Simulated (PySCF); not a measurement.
B(H)3(PH3) (BH₆P), SMILES B.P (of its parts, which are bonded in the computed structure), neutral, multiplicity 1.

Geometry optimised at B3LYP-D3(BJ)/def2-TZVP. The isomer is the one that the SMILES or the coordinates give; other isomers of the formula were not compared.

Computed with B3LYP-D3(BJ)/def2-TZVP (PySCF 2.14.0).

Frequencies are harmonic and unscaled.

Modes within 1.5 cm⁻¹ of each other (mostly degenerate sets) share a row, with their intensities summed.

Computed harmonic wavenumbers and intensities:
```csv
mode,ν (cm⁻¹),IR (km/mol),moving atoms (share of kinetic energy)
1,241,0.0,H 100 %
2–3,385,0.6,H 97 %
4,535,3.2,"B 60 %, P 25 %, H 16 %"
5–6,841,9.0,"H 74 %, B 18 %, P 8 %"
7,1029,208.2,H 90 %
8,1102,11.1,"H 86 %, B 13 %"
9–10,1132,4.4,H 99 %
11–12,1155,15.5,H 95 %
13,2448,46.7,H 99 %
14,2460,30.3,H 98 %
15–16,2468,15.2,H 96 %
17–18,2528,244.3,"H 89 %, B 10 %"
```
